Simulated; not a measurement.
An input meant for CdMe(SeMe) (C₂H₆CdSe) (charge 0, singlet).

```yaml
crystal:
  periodic: [false, false, false]
  atoms:
    - {symbol: Cd, position_ang: [0.267922, -0.750105, 0.571088]}
    - {symbol: C, position_ang: [0.181763, -0.442710, 2.672705]}
    - {symbol: H, position_ang: [-0.863105, -0.251525, 2.986092]}
    - {symbol: H, position_ang: [0.809613, 0.424873, 2.955152]}
    - {symbol: H, position_ang: [0.555915, -1.342984, 3.198476]}
    - {symbol: Se, position_ang: [0.380053, -1.141746, -1.884946]}
    - {symbol: C, position_ang: [-0.247412, 0.634559, -2.514230]}
    - {symbol: H, position_ang: [-1.276347, 0.846228, -2.170407]}
    - {symbol: H, position_ang: [-0.244688, 0.581194, -3.619058]}
    - {symbol: H, position_ang: [0.436285, 1.442216, -2.194873]}
basis:
  gaussian: {orbitals: def2-mTZVP}
magnetization: {spin_polarized: true, initial_magnetization: 1}
hamiltonian: {xc: {name: PBE0-DH}}
scf: {omitted_lower_state_checks: [starts]}
```

```sh
$ dft run in.yaml --threads 4 --pin off --events-out ev --progress --plain --max-ram 3916MiB
```

Shortened log:

```
Error: a molecule whose nuclei and cores have a total charge of 72 cannot have a net charge of 0 together with 1 unpaired electrons
```

(1) Something in this input is off. What?

## Answers

(1) The number of unpaired electrons doesn't fit the electron count. The program refused the input.

The run behind this (10 atoms in its input) lasted 0.05 s of wall time on 4 threads of Intel Xeon at 2.5 GHz. The host was shared with other jobs. The program was a development build.
